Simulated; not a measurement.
Geometry optimisation, RKS B3LYP-D4/def2-SVP.

The input (input.yaml):

```yaml
crystal:
  periodic: [false, false, false]
  atoms:
    - { symbol: C, position_ang: [0.0966, 0.7347, 0.0077] }
    - { symbol: B, position_ang: [0.0661, -0.8046, 0.1233] }
    - { symbol: F, position_ang: [0.33836, -1.57767, -1.0312] }
    - { symbol: I, position_ang: [-0.44995, -1.81282, 1.94843] }
    - { symbol: H, position_ang: [-0.7126, 1.0819, -0.7656] }
    - { symbol: H, position_ang: [-0.1981, 1.2421, 0.9798] }
    - { symbol: H, position_ang: [1.0729, 1.139, -0.3278] }
basis:
  gaussian: { orbitals: def2-SVP }
hamiltonian:
  xc: b3lyp
  dispersion: d4
relax:
  f_tol: 0.015
  max_steps: 40
```

Launched with:

```bash
$ dft run input.yaml --threads 1 --pin off --max-ram 2048MiB --backend cpu --events-out ev --progress --plain --runs-dir out
```

Problem. Where does it end, and by what steps?

Solution. It converged. After 6 steps the energy has fallen by 0.273 eV; F3 moved furthest, 0.10 Å.

```json
{"step": "0", "energy less start (eV)": "0.0000", "largest force component (eV/Å)": "2.603", "accepted": "yes"}
{"step": "1", "energy less start (eV)": "-0.2015", "largest force component (eV/Å)": "1.380", "accepted": "yes"}
{"step": "2", "energy less start (eV)": "-0.2580", "largest force component (eV/Å)": "0.549", "accepted": "yes"}
{"step": "3", "energy less start (eV)": "-0.2703", "largest force component (eV/Å)": "0.247", "accepted": "yes"}
{"step": "4", "energy less start (eV)": "-0.2728", "largest force component (eV/Å)": "0.121", "accepted": "yes"}
{"step": "5", "energy less start (eV)": "-0.2733", "largest force component (eV/Å)": "0.047", "accepted": "yes"}
{"step": "6", "energy less start (eV)": "-0.2733", "largest force component (eV/Å)": "0.006", "accepted": "yes"}
```

```xyz
7
Properties=species:S:1:pos:R:3
C 0.059 0.760 0.013
B 0.053 -0.796 0.104
F 0.356 -1.536 -0.946
I -0.451 -1.872 1.914
H -0.682 1.075 -0.745
H -0.163 1.272 0.957
H 1.041 1.100 -0.362
```

The run took 33 s on 1 thread of Arm Neoverse V1, on a shared host, peak memory 0.17 GiB.
